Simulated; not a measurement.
The same substitution along the group B, Al, Ga, In.

Isolated molecules relaxed with PBE0-D4/def2-TZVP; ΔE leaves out vibrations. CBS: MP2 limit from def2 TZ/QZ plus the TZ coupled-cluster correction, frozen cores. This one scheme is used for every species. Elements past krypton have def2 core potentials. For Ga, In outer-core shells are correlated without core-valence functions, which leaves a few kJ/mol of doubt a bond. Scalar relativity is left out up to krypton. One conformer a species, not always the lowest.

Problem. Order these by ΔE at CCSD(T)/CBS, lowest first. (Best estimate.)
A. `BC` + `C[SiH](O)[SiH3]` → `CO[SiH](C)[SiH3]` + BH₃
B. `[CH3][InH2]` + `C[SiH](O)[SiH3]` → `CO[SiH](C)[SiH3]` + `[InH3]`
C. `[CH3][GaH2]` + `C[SiH](O)[SiH3]` → `CO[SiH](C)[SiH3]` + `[GaH3]`

Solution. B (+81.7 kJ/mol), C (+92.6 kJ/mol), A (+106.2 kJ/mol).

Largest T1 diagnostic: 0.014, for `[InH3]`.

Wall times of runs on species here: PBE0-D4/def2-TZVP vibrational analysis (7 runs), 3.5 s to 2.4 min each. They ran on 2 to 4 threads (processor not recorded). Development build of the program.
